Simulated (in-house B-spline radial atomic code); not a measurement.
Ionisation energies along the 85-electron series, configuration 1s2 2s2 2p6 3s2 3p6 3d10 4s2 4p6 4d10 4f14 5s2 5p6 5d10 6s2 6p1/2(2) 6p3/2(3), as differences of self-consistent energies. Dirac energy differences include first-order Breit, QED and recoil terms. NIST's values go from ground level to ground level; the uncertainty of those that are theory runs from under 0.1 % in few-electron ions to several per cent in heavy many-electron ones. Computed with a B-spline radial code for spherical atoms: Dirac-Hartree-Fock, jj configuration that fills j = l - 1/2 first, finite nuclei.

A number in brackets counts the electrons of a j subshell.

| ion | configuration after | ionisation energy (eV) | IE/(q+1)² (eV) | -ε less Coulomb ΔSCF (eV) | Breit and QED recoil part (eV) | tabulated value (eV) | tabulated kind | computed minus tabulated (eV) |
| --- | --- | --- | --- | --- | --- | --- | --- | --- |
| At | [Xe] 4f14 5d10 6s2 6p1/2(2) 6p3/2(2) | 8.68 | 8.6845 | 0.54485 | 0.0048109 | 9.31751 | measured | -0.63 |
| Rn+ | [Xe] 4f14 5d10 6s2 6p1/2(2) 6p3/2(2) | 18.29 | 4.5724 | 0.48319 | -0.00085169 | 18.99 | tabulated theory | -0.70 |
| Fr2+ | [Xe] 4f14 5d10 6s2 6p1/2(2) 6p3/2(2) | ? | ? | ? | ? | ? | semi-empirical | ? |
| Ra3+ | [Xe] 4f14 5d10 6s2 6p1/2(2) 6p3/2(2) | 41.62 | 2.6012 | 0.4239 | -0.016268 | 41 | tabulated theory | 0.62 |
| Ac4+ | [Xe] 4f14 5d10 6s2 6p1/2(2) 6p3/2(2) | 55.08 | 2.203 | 0.4076 | -0.025673 | 55 | tabulated theory | 0.08 |
| Th5+ | [Xe] 4f14 5d10 6s2 6p1/2(2) 6p3/2(2) | ? | ? | ? | ? | ? | tabulated theory | ? |
| Pa6+ | [Xe] 4f14 5d10 6s2 6p1/2(2) 6p3/2(2) | 85.22 | 1.7391 | 0.38696 | -0.047699 | 85.1 | tabulated theory | 0.12 |
| U7+ | [Xe] 4f14 5d10 6s2 6p1/2(2) 6p3/2(2) | 101.82 | 1.5909 | 0.38026 | -0.060327 | 101 | tabulated theory | 0.82 |

(1) Fill in the row of Fr2+.

(2) Fill in the row of Th5+.

## Answers

(1) ionisation energy (eV): 29.32; IE/(q+1)² (eV): 3.2582; -ε less Coulomb ΔSCF (eV): 0.44731; Breit and QED recoil part (eV): -0.0079677; tabulated value (eV): 33.5; computed minus tabulated (eV): -4.18.

(2) ionisation energy (eV): 69.62; IE/(q+1)² (eV): 1.934; -ε less Coulomb ΔSCF (eV): 0.39577; Breit and QED recoil part (eV): -0.036161; tabulated value (eV): 69.1; computed minus tabulated (eV): 0.52.

Run times: 16 timed runs behind this needed 1.1 to 1.9 s of wall time each (median 1.5 s), on one thread (processor not recorded).
